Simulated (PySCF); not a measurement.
Results of a calculation; reference values are marked as such.
# CH5Ge

The system: CH5Ge, a small molecule (built as: Ge site whose three back bonds go to CH3, H, H); neutral, doublet. The structure, one conformer, was relaxed in the gas phase by PBE0-D3(BJ)/def2-SVP. No frequency run checks that it is a minimum.

SMILES: [CH3][GeH2]

```csv
atom,x (Å),y (Å),z (Å)
Ge1,0.909,-0.204,-0.668
C2,-0.831,0.029,0.204
H3,1.787,-1.224,0.099
H4,1.663,1.143,-0.787
H5,-0.686,0.380,1.238
H6,-1.436,0.768,-0.339
H7,-1.376,-0.925,0.230
```

EPR values by unrestricted B3LYP, IGLO-III on C, def2-TZVP-core on Ge, pcH-1 on H (-core: s and p functions uncontracted, three tight s functions added).

Question: Predict g and the largest hyperfine couplings. Where does the spin sit?

Answer: g = 2.0019, 2.0162, 2.0189. The spin sits on Ge1 (89 %, bonded to 1 C + 2 H) by Mulliken populations.
```
atom  isotope  isotropic (MHz)  dipolar, principal values (MHz)
 Ge1     73Ge           -200.3                -67.9, 33.8, 34.1
  H4       1H             67.3                   -8.2, 2.0, 6.3
  H3       1H             67.2                   -8.2, 1.9, 6.3
  H5       1H             65.4                   -4.7, 1.2, 3.5
  C2      13C             24.1                 -5.1, -4.9, 10.0
  H7       1H              1.8                  -4.5, -2.1, 6.6
```

Question: How do the isotropic couplings move with BHandHLYP?

Answer: Ge1 -200.3 to -217.0 MHz, H4 67.3 to 65.8 MHz, H3 67.2 to 65.6 MHz, H5 65.4 to 62.1 MHz.

Hyperfine couplings lack scalar relativity, which matters from Cu on.

Time and hardware: of two timed runs behind this (inputs of 7 atoms), the shorter took 35 s of wall time and the longer 37 s, on one thread of Arm Neoverse V1. The hosts were shared with other jobs, which can slow a run.
